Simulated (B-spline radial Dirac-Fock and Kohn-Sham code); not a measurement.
**5d5/2 photoionisation of Cf⁷⁺ near threshold**

System: Cf⁷⁺ in the configuration [Rn] 5f5. The computed 5d5/2 threshold is 242.4 eV; without correlation, outer thresholds are uncertain by 1 to 2 eV. With an open shell the threshold is an average over the terms of the final ion.

Input file task.json (cfg lists n, l and occupation; rrms is the nuclear radius in fm):

```json
{"items": [{
  "Z": 98,
  "q": 7,
  "cfg": [[1, 0, 2], [2, 0, 2], [2, 1, 6], [3, 0, 2], [3, 1, 6], [3, 2, 10], [4, 0, 2], [4, 1, 6], [4, 2, 10], [4, 3, 14], [5, 0, 2], [5, 1, 6], [5, 2, 10], [5, 3, 5], [6, 0, 2], [6, 1, 6]],
  "A": 251,
  "rrms": 5.8435,
  "do": ["binding", "quiet", "photo", "scan"],
  "hv": [41.2, 42.1, 54.8, 77.6, 120.0, 204.0, 249.0, 331.0, 468.0, 2360.0, 2700.0, 4440.0, 6440.0, 8410.0, 9790.0, 12100.0, 19300.0, 25800.0, 26400.0, 47200.0, 50200.0, 73000.0, 93600.0, 118000.0]
}]}
```

Launch: `python xray_run.py task.json out`

Model: Dirac-Hartree-Slater photoionisation with all multipoles and Dirac-Fock thresholds. Program: a radial B-spline solver. Interchannel coupling and autoionising resonances are not included, so magnitudes near threshold are approximate.

Question: How do σ and β run from threshold to 400 eV kinetic energy?

Answer: The cross section has a minimum of 0.17 Mb near 105 eV kinetic energy, a Cooper minimum, where a dipole matrix element changes sign; it needs a radial node in the bound orbital. It is largest at the lowest energy, 0.271 Mb. β ranges from -0.79 (at 104.7 eV) to 0.77.

```tsv
kinetic energy (eV)	σ (Mb)	β
1.5	0.271	0.77
1.9	0.270	0.77
2.3	0.268	0.77
2.9	0.266	0.77
3.7	0.263	0.77
4.6	0.260	0.76
5.7	0.256	0.74
7.2	0.251	0.71
9.0	0.246	0.68
11.2	0.238	0.62
14.0	0.230	0.54
17.5	0.222	0.44
21.9	0.215	0.34
27.4	0.209	0.21
34.2	0.200	0.03
42.8	0.190	-0.18
53.5	0.183	-0.40
66.9	0.176	-0.60
83.7	0.172	-0.74
104.7	0.170	-0.79
130.9	0.171	-0.73
163.6	0.173	-0.58
204.6	0.174	-0.36
255.8	0.173	-0.11
319.9	0.168	0.14
400.0	0.159	0.39
```

Run: 6.1 s of CPU time on 1 thread of Neoverse-V2 (shared host), peak memory 0.41 GiB.
